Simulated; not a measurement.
All-electron atom: Ac60+ in [Ar] 3d10 4s1.

All-electron calculation, Dirac Kohn-Sham, exchange-only PBE, spin-unpolarised, spherical densities, finite nucleus; Fermi nuclear charge, rms radius 5.6697 fm. Program: a radial shooting solver on a logarithmic mesh with Libxc functionals.

Energy parts (eV):
part                   energy
total              -618267.98
kinetic             757072.07
electron-nucleus  -1465445.46
Hartree              98477.92
exchange             -8372.51

Orbitals (lengths in bohr, moments of r in powers of bohr; <r^-3> diverges for s and p1/2):
orbital  occ.  eigenvalue (eV)  <1/r>  <r^-3>  small-component weight
1s1/2       2        -110450.3  115.6       -                1.18e-01
2s1/2       2        -23296.56  29.11       -                2.77e-02
2p1/2       2        -22609.30  29.07       -                2.79e-02
2p3/2       4        -19340.78  21.99   31540                2.39e-02
3s1/2       2        -8314.861  10.86       -                9.84e-03
3p1/2       2        -8010.089  10.77       -                9.79e-03
3p3/2       4        -7227.797  8.905    8141                8.69e-03
3d3/2       4        -6752.152  8.782    1449                8.52e-03
3d5/2       6        -6587.430  8.394    1138                8.24e-03
4s1/2       1        -4151.958  5.329       -                4.59e-03
4p1/2       0        -4018.578  5.260       -                4.52e-03
4p3/2       0        -3741.867  4.601    2990                4.17e-03
5s1/2       0        -2490.003  3.175       -                2.68e-03

The highest occupied level is 4s1/2 at -4152.0 eV. For comparison, the ionisation energy in NIST's Atomic Spectra Database is 4175 eV (semi-empirical). In exact Kohn-Sham theory the highest level is minus the ionisation energy, but local and semilocal functionals leave it too shallow, through self-interaction and a potential that decays too fast; potentials with the right tail come closer. Summed over all electrons, <r^2> = 0.5744 bohr^2, which gives a Langevin (diamagnetic) susceptibility term of -0.455 x 10^-6 cm^3/mol. The electron density at the nucleus is 4.827e+06 e/bohr^3.

Beside tabulated values, note that spin-unpolarised runs miss the spin-polarisation part of the exchange energy of open shells.

Time and hardware: the calculation behind this needed 0.07 s of wall time on one thread (processor not recorded).
